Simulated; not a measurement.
The numbers below are computed, except where a source is named.
The plutonium ion Pu0.8+, configuration [Xe] 4f14 5d10 5f6 6s(up 1, down 0.2) 6p6 7s2 (fractional occupations, a model configuration). Code: a radial shooting solver on a logarithmic mesh with Libxc functionals. Model: scalar-relativistic Kohn-Sham, PBE, spin-polarised, spherical densities, point nucleus; open shells are filled with parallel spins first (spin-orbit coupling, left out, can overturn this in heavy ions).

Unscreened Slater integrals over Kohn-Sham orbitals (eV). They are taken over the spin-up orbitals.

integral     value
F0(7s,7s)   6.7954
F0(7s,5f)   8.5304
G3(7s,5f)  0.57495
F0(7s,6p)   8.2954
G1(7s,6p)  0.83500
F0(7s,6s)   8.4910
G0(7s,6s)  0.34424
F0(5f,5f)   18.758
F2(5f,5f)   9.2189
F4(5f,5f)   5.9712
F6(5f,5f)   4.3649
F0(5f,6p)   15.656
F2(5f,6p)   7.1524
G2(5f,6p)   5.0216
G4(5f,6p)   3.6601
F0(5f,6s)   17.891
G3(5f,6s)   5.8833
F0(6p,6p)   14.166
F2(6p,6p)   7.7455
F0(6p,6s)   15.484
G1(6p,6s)   9.6040
F0(6s,6s)   17.447

Derived for the open shells (J is the average intra-shell exchange parameter used in DFT+U). 5f: F4/F2 = 0.648, F6/F2 = 0.473, J = (286 F2 + 195 F4 + 250 F6)/6435 = 0.7602 eV.

Timing: the run behind this needed 0.5 s on one thread (processor not recorded).
